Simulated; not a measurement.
Task: Po2+, configuration [Hg] 6p2. All-electron calculation, Dirac Kohn-Sham, PBE, spin-unpolarised, spherical densities, finite nucleus; open shells fill j = l - 1/2 first; Fermi nuclear charge, rms radius 5.5628 fm. Program: a radial shooting solver on a logarithmic mesh with Libxc functionals. Some entries of the table are withheld. Estimate them.

| orbital | occ. | eigenvalue (hartree) | <r^2> (bohr^2) | <r> (bohr) |
|---|---|---|---|---|
| 1s1/2 | 2 | -3419.608 | 0.0003357 | 0.01554 |
| 2s1/2 | 2 | -617.1794 | 0.005020 | 0.06468 |
| 2p1/2 | 2 | -593.5830 | 0.003517 | 0.05291 |
| 2p3/2 | 4 | -503.3229 | 0.004695 | 0.06208 |
| 3s1/2 | 2 | -150.2511 | 0.03249 | 0.1681 |
| 3p1/2 | 2 | -139.5043 | 0.02944 | 0.1587 |
| 3p3/2 | 4 | -119.2258 | 0.03573 | 0.1754 |
| 3d3/2 | 4 | -101.5607 | 0.02715 | 0.1521 |
| 3d5/2 | 6 | -97.27791 | 0.02885 | 0.1571 |
| 4s1/2 | 2 | -35.42559 | 0.1547 | 0.3700 |
| 4p1/2 | 2 | -30.71731 | 0.1563 | 0.3704 |
| 4p3/2 | 4 | -25.68662 | 0.1866 | 0.4052 |
| 4d3/2 | 4 | -18.01430 | 0.1921 | 0.4079 |
| 4d5/2 | 6 | -17.07542 | 0.2024 | 0.4189 |
| 4f5/2 | 6 | -7.09805 | 0.2161 | 0.4261 |
| 5s1/2 | 2 | -6.92385 | 0.7353 | 0.8103 |
| 4f7/2 | 8 | -6.87836 | 0.2222 | 0.4321 |
| 5p1/2 | 2 | -5.26472 | 0.8318 | 0.8595 |
| 5p3/2 | 4 | -4.26782 | 1.010 | 0.9469 |
| 5d3/2 | 4 | -1.92507 | 1.519 | 1.149 |
| 5d5/2 | 6 | -1.79809 | 1.624 | 1.188 |
| 6s1/2 | 2 | -1.21798 | 4.409 | 1.983 |
| 6p1/2 | 2 | -0.84160 | (1) | 2.316 |
| 6p3/2 | 0 | -0.72590 | (2) | 2.575 |
| 7s1/2 | 0 | -0.38031 | 23.15 | 4.564 |
| 6d3/2 | 0 | -0.34196 | 17.23 | (3) |
| 6d5/2 | 0 | -0.33347 | 18.06 | (4) |

Result: 
(1) 6p1/2 <r^2> (bohr^2): 6.047
(2) 6p3/2 <r^2> (bohr^2): 7.464
(3) 6d3/2 <r> (bohr): 3.904
(4) 6d5/2 <r> (bohr): 3.999

Run time: the calculation behind this took 0.26 s of wall time on one thread (processor not recorded).
